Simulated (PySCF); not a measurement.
Gas-phase reaction: 2 In(CH3)3 + CHF3 → 2 InH + 3 CH3F + C4H8 (isobutene)

Energies from PySCF, thermal terms from the rigid-rotor harmonic-oscillator model, ideal gas at 1 bar. † marks an energy on the PBE0/def2-TZVP geometry and frequencies. CCSD(T) freezes the core. All species are closed-shell singlets. B3LYP is the form with VWN-RPA correlation. In: scalar-relativistic def2 core potential, no spin-orbit coupling. Methyl groups turn as free rotors in In(CH3)3. InH: computed as isolated molecules; such fragments, hydroxides, amides, oligomers or adducts are transient or little studied in the gas. CCSD(T) isn't extrapolated to the basis-set limit. The harmonic model lacks anharmonicity and excited electronic states, which grow with temperature; levels with a mode under 35 cm⁻¹ are left out. Internal rotation in C4H8 (isobutene) is treated as a harmonic vibration of one conformer, which makes the entropy rough. Soft modes under 120 cm⁻¹ make the harmonic entropy rough for In(CH3)3.

ΔH° and ΔS° at 298 K: B3LYP/def2-TZVP† 145 kJ, 371 J/K; BLYP/def2-TZVP† 118 kJ, 371 J/K; CCSD(T)/def2-SVP† 187 kJ, 371 J/K; HF/def2-TZVP† 111 kJ, 371 J/K.

With the heat capacities included, give log10 K (1 bar) at 500, 600, 800, 1200, 1600 K from B3LYP/def2-TZVP†, BLYP/def2-TZVP†, CCSD(T)/def2-SVP†, HF/def2-TZVP†.


```
T (K)  B3LYP/def2-TZVP†  BLYP/def2-TZVP†  CCSD(T)/def2-SVP†  HF/def2-TZVP†
-----  ----------------  ---------------  -----------------  -------------
500                 4.1              6.9               -0.3            7.7
600                 6.5              8.9                2.8            9.5
800                 9.4             11.2                6.7           11.6
1200               12.2             13.4               10.4           13.7
1600               13.5             14.4               12.1           14.6
```
